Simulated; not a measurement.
The numbers below are computed, except where a source is named.
Species: U VI. Configuration: [Rn] 5f1 (the NIST ground configuration). Level of theory: scalar-relativistic Kohn-Sham, PBE, spin-unpolarised, spherical densities, finite nucleus; Fermi nuclear charge, rms radius 5.8571 fm (a radial shooting solver on a logarithmic mesh with Libxc functionals).

Normalised radial functions P(r) = r R(r), r in bohr:

r,4f,6s,6p
0.0009786,0.0000,0.0685,0.0023
0.001305,0.0000,0.0817,0.0036
0.001755,0.0000,0.0964,0.0058
0.002341,0.0000,0.1111,0.0091
0.003122,0.0000,0.1246,0.0143
0.004197,0.0000,0.1343,0.0225
0.005598,0.0000,0.1358,0.0345
0.007466,0.0001,0.1241,0.0521
0.01004,0.0004,0.0917,0.0771
0.01339,0.0011,0.0358,0.1083
0.018,0.0030,-0.0455,0.1439
0.02401,0.0082,-0.1334,0.1723
0.03202,0.0213,-0.1969,0.1763
0.04305,0.0541,-0.1859,0.1293
0.05742,0.1262,-0.0638,0.0177
0.07659,0.2718,0.1383,-0.1356
0.103,0.5393,0.2844,-0.2434
0.1373,0.9275,0.1844,-0.1757
0.1846,1.3853,-0.1645,0.0924
0.2463,1.7091,-0.4001,0.3309
0.3285,1.7117,-0.1585,0.2356
0.4416,1.3343,0.4026,-0.2103
0.589,0.7887,0.5489,-0.5133
0.7919,0.3232,-0.0558,-0.2295
1.056,0.0886,-0.8094,0.4452
1.409,0.0144,-1.0159,0.9050
1.894,0.0011,-0.6551,0.8182
2.526,0.0000,-0.2400,0.4272
3.369,0.0000,-0.0468,0.1278
4.53,0.0000,-0.0038,0.0178

4f: eigenvalue -429.88 eV, 0 radial nodes, <r> = 0.354 bohr, 90 % of the charge inside 0.549 bohr. 6s: eigenvalue -98.877 eV, 5 radial nodes at r = 0.0154, 0.0633, 0.163, 0.358, 0.776 bohr, <r> = 1.42 bohr, 90 % of the charge inside 2.00 bohr. 6p: eigenvalue -71.715 eV, 4 radial nodes at r = 0.0595, 0.169, 0.389, 0.879 bohr, <r> = 1.68 bohr, 90 % of the charge inside 2.37 bohr.

The run behind this took 0.12 s (wall time) on one thread (processor not recorded).
